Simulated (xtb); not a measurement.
Cl2O2W, triplet, geometry from GFN2-xTB (such geometries of metal compounds can be far from the true shape) (an excited state: tungsten(VI) is d0 here, and the ground state is a closed-shell singlet).

The xtb input:
```
$ xtb mol.xyz --gfn 1 --uhf 2 --json

# file mol.xyz
5

W      0.37433821    -0.07415431     0.12270466
O      1.49271735    -0.62827810    -1.01392940
O      0.74820365     0.18436419     1.74848290
Cl    -0.97950147     1.60541944    -0.73627097
Cl    -1.70452181    -1.07372945    -0.14352742
```

### Question
What total energy does GFN1-xTB in xtb give?

### Answer
-20.233582 Ha

### Question
Estimate the partial charges in atom order that GFN1-xTB returns for this input.

### Answer
W1 1.58, O2 -0.66, O3 -0.66, Cl4 -0.13, Cl5 -0.13
